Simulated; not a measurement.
Isolated molecules relaxed with PBE0-D4/def2-TZVP; ΔE leaves out vibrations. CCSD(T)/CBS is the MP2 limit (def2-TZVPP, def2-QZVPP) plus CCSD(T) − MP2 in def2-TZVPP, frozen cores. Functionals use def2-TZVPP. B3LYP here is the variant with VWN-RPA as its local correlation; programs differ in this. For Se outer-core shells are correlated without core-valence functions, which leaves a few kJ/mol of doubt a bond. Scalar relativity is left out up to krypton. Each species was taken in one conformer, which may not be the lowest.

`N[SiH2]C[SeH]` + `[SiH3]S` → `N[SiH2]CS[SiH3]` + H₂Se  (substitution at a C–Se bond)

`N[SiH2]C[SeH]`:

Z-matrix (Å, degrees):
```
Si
C 1 1.871
N 1 1.714 2 108.2
H 1 1.489 2 111.9 3 -117.6
H 1 1.496 2 106.1 3 125.1
Se 2 1.961 1 109.7 3 -60.1
H 2 1.090 1 114.1 3 177.1
H 2 1.092 1 110.2 3 54.6
H 3 1.008 1 118.9 2 56.0
H 3 1.006 1 120.1 2 -159.9
H 6 1.470 2 95.2 1 -54.5
```

`[SiH3]S`:

Cartesian coordinates in Å:
```
Si 0.453 -0.250 0.104
S -0.934 0.910 -1.035
H 0.811 0.421 1.379
H 1.651 -0.366 -0.761
H -0.085 -1.600 0.409
H -1.897 0.885 -0.097
```

`N[SiH2]CS[SiH3]`:

Z-matrix (Å, degrees):
```
Si
C 1 1.880
N 1 1.715 2 107.6
H 1 1.493 2 107.1 3 125.4
H 1 1.488 2 110.2 3 -117.2
S 2 1.824 1 108.5 3 -62.3
H 2 1.093 1 108.6 3 57.3
H 2 1.093 1 110.9 3 177.0
H 3 1.007 1 120.2 2 -164.1
H 3 1.008 1 118.9 2 53.1
Si 6 2.126 2 99.3 1 165.4
H 11 1.487 6 110.4 2 -58.8
H 11 1.487 6 110.9 2 61.2
H 11 1.484 6 106.9 2 -178.8
```

H₂Se:

Cartesian coordinates in Å:
```
Se -0.252 0.565 0.293
H 0.384 -0.657 0.797
H -0.132 0.092 -1.090
```

Question: Is it downhill or uphill in electronic energy at CCSD(T)/CBS, and by how much? (Estimate.)

Answer: the program gave: Uphill: ΔE = +2.9 kcal/mol.

Question: What do these levels give: PBE-D4, r2SCAN-D4, PBE0-D4, B3LYP-D4, ωB97X-V, B2PLYP, B3LYP, HF/def2-TZVPP, MP2/def2-TZVPP, MP2/def2-QZVPP, SCS-MP2/def2-QZVPP, CCSD/CBS(def2)? (An estimate is asked.)

Answer: the program gave: PBE-D4 2.3, r2SCAN-D4 2.4, PBE0-D4 2.3, B3LYP-D4 2.3, ωB97X-V 2.4, B2PLYP 3.1, B3LYP 3.1, HF/def2-TZVPP 3.2, MP2/def2-TZVPP 3.5, MP2/def2-QZVPP 3.2, SCS-MP2/def2-QZVPP 3.3, CCSD/CBS(def2) 3.1 kcal/mol.

Largest T1 diagnostic among the species: 0.011.

The D4 term adds −0.8 kcal/mol with B3LYP and −0.5 kcal/mol with PBE0; it sums over pairs of atoms, weighted by their polarisabilities, and B3LYP, whose exchange is more repulsive, gets the larger term.

Wall-clock times of runs on species here (3 to 14 atoms): PBE-D4/def2-TZVPP single point (4 runs), 0.8 to 2.9 s each on 2 to 4 threads, plus one NVIDIA H100 GPU for one of the runs; r2SCAN-D4/def2-TZVPP single point (4 runs), 1.3 to 5.5 s each on 2 to 4 threads, plus one NVIDIA H100 GPU for one of the runs; CCSD(T)/def2-TZVPP single point (4 runs), 1.4 s to 3.3 min each on 2 to 4 threads, plus one NVIDIA H100 GPU for one of the runs; PBE0-D4/def2-TZVP vibrational analysis (2 runs), 4.5 to 28 s each on 2 threads. They ran on AMD EPYC 7R13 or Arm Neoverse V1 (where recorded). Some hosts and some GPUs were shared, and the program was a development build.
